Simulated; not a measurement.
Reaction (β-hydride elimination): `CN[SiH](N)N` → `N[SiH2]N` + `C=N`

Computed with an electronic-structure code on PBE0-D4/def2-TZVP structures; ΔE is electronic, products minus reactants. CCSD(T)/CBS adds triple-zeta CCSD(T) − MP2 to the extrapolated MP2 energy (def2 sets, frozen cores). This one scheme is used for every species. Functionals use def2-TZVPP. B3LYP here is the variant with VWN-RPA as its local correlation; programs differ in this. Each species was taken in one conformer, which may not be the lowest.

`CN[SiH](N)N`:

Z-matrix (Å, degrees):
```
C
N 1 1.445
H 1 1.098 2 113.1
H 1 1.096 2 111.5 3 -121.6
H 1 1.091 2 109.2 3 119.6
Si 2 1.709 1 126.7 3 -97.9
H 2 1.008 1 113.9 3 59.6
N 6 1.717 2 103.5 1 -171.2
N 6 1.715 2 105.4 1 -41.1
H 6 1.493 2 119.5 1 74.2
H 8 1.007 6 119.8 2 -156.7
H 8 1.007 6 121.2 2 56.4
H 9 1.007 6 121.9 2 -54.8
H 9 1.006 6 120.1 2 155.4
```

`N[SiH2]N`:

Z-matrix (Å, degrees):
```
Si
N 1 1.711
N 1 1.711 2 108.5
H 1 1.493 2 103.5 3 -125.0
H 1 1.493 2 117.1 3 116.6
H 2 1.006 1 120.5 3 150.7
H 2 1.007 1 121.6 3 -58.1
H 3 1.006 1 120.5 2 150.7
H 3 1.007 1 121.6 2 -58.1
```

`C=N`:

Z-matrix (Å, degrees):
```
C
N 1 1.261
H 1 1.096 2 124.9
H 1 1.092 2 118.8 3 -180.0
H 2 1.021 1 111.0 3 -0.0
```

```
             level  ΔE (eV)
          B3LYP-D4     1.95
           ωB97M-V     2.05
            B2PLYP     1.89
               PBE     1.90
   CCSD/def2-TZVPP     1.95
SCS-MP2/def2-QZVPP     1.97
      HF/CBS(def2)     1.73
    CCSD/CBS(def2)     2.01
```

What does CCSD(T)/CBS give? (An estimate is asked.)

Computed: +2.01 eV. The listed levels differ from it by -0.06, 0.04, -0.12, -0.11, -0.06, -0.04, -0.28, 0.00 eV.

Largest T1 diagnostic among the species: 0.012.

The D4 term adds +0.18 eV with B3LYP and +0.10 eV with PBE0; it sums over pairs of atoms, weighted by their polarisabilities, and B3LYP, whose exchange is more repulsive, gets the larger term. In def2-TZVPP, CCSD(T) changes the Hartree–Fock value by +0.22 eV (the triples alone add −0.00 eV) and MP2 changes it by +0.36 eV.

CCSD(T)/CBS has its own doubt, a few kJ/mol and more with outer-core shells, so smaller differences from it don't rank the levels.

Wall times of runs on species here (5 to 14 atoms): PBE0-D4/def2-TZVPP single point (3 runs), 0.8 to 3.5 s each on 2 to 4 threads; B97M-V/def2-TZVPP single point (2 runs), 3.2 to 7 s each on 2 threads; CCSD(T)/def2-QZVPP single point (2 runs), 12 to 21 s each on 2 threads, plus one NVIDIA H100 GPU for one of the runs; PBE0-D4/def2-TZVP vibrational analysis (2 runs), 11 to 53 s each on 2 threads. They ran on AMD EPYC 7R13 or Arm Neoverse V1 (where recorded). Some hosts and some GPUs were shared, and the program was a development build.
